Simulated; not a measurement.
Species: Sr4+. Configuration: [Ar] 3d10 4s2 4p4 (the NIST ground configuration). Method: Dirac Kohn-Sham, BLYP, spin-unpolarised, spherical densities, point nucleus; open shells are shared between the two j in proportion to 2j + 1; computed with a radial shooting solver on a logarithmic mesh with Libxc functionals.

Unscreened Slater integrals over Kohn-Sham orbitals (cm^-1). Large and small components are both included. Empty in this configuration: 4d3/2.

| integral | value |
|---|---|
| F0(4p3/2,4p3/2) | 135900 |
| F2(4p3/2,4p3/2) | 72057 |
| F0(4p3/2,4p1/2) | 137090 |
| G2(4p3/2,4p1/2) | 72588 |
| F0(4p3/2,4s1/2) | 143190 |
| G1(4p3/2,4s1/2) | 96905 |
| F0(4p3/2,3d5/2) | 175390 |
| F2(4p3/2,3d5/2) | 40242 |
| G1(4p3/2,3d5/2) | 13369 |
| G3(4p3/2,3d5/2) | 12711 |
| F0(4p3/2,4d3/2) | 116700 |
| F2(4p3/2,4d3/2) | 57940 |
| G1(4p3/2,4d3/2) | 71591 |
| G3(4p3/2,4d3/2) | 43980 |
| F0(4p1/2,4p1/2) | 138320 |
| F0(4p1/2,4s1/2) | 144630 |
| G1(4p1/2,4s1/2) | 98623 |
| F0(4p1/2,3d5/2) | 178170 |
| G3(4p1/2,3d5/2) | 13198 |
| F0(4p1/2,4d3/2) | 117390 |
| G1(4p1/2,4d3/2) | 70866 |
| F0(4s1/2,4s1/2) | 152060 |
| F0(4s1/2,3d5/2) | 192970 |
| G2(4s1/2,3d5/2) | 16791 |
| F0(4s1/2,4d3/2) | 120940 |
| G2(4s1/2,4d3/2) | 50335 |
| F0(3d5/2,3d5/2) | 402570 |
| F2(3d5/2,3d5/2) | 195610 |
| F4(3d5/2,3d5/2) | 123670 |
| F0(3d5/2,4d3/2) | 139310 |
| F2(3d5/2,4d3/2) | 24862 |
| G2(3d5/2,4d3/2) | 9270.6 |
| G4(3d5/2,4d3/2) | 6897.5 |
| F0(4d3/2,4d3/2) | 104290 |
| F2(4d3/2,4d3/2) | 53874 |

Cost: the run behind this took 0.14 s (wall time) on one thread (processor not recorded).
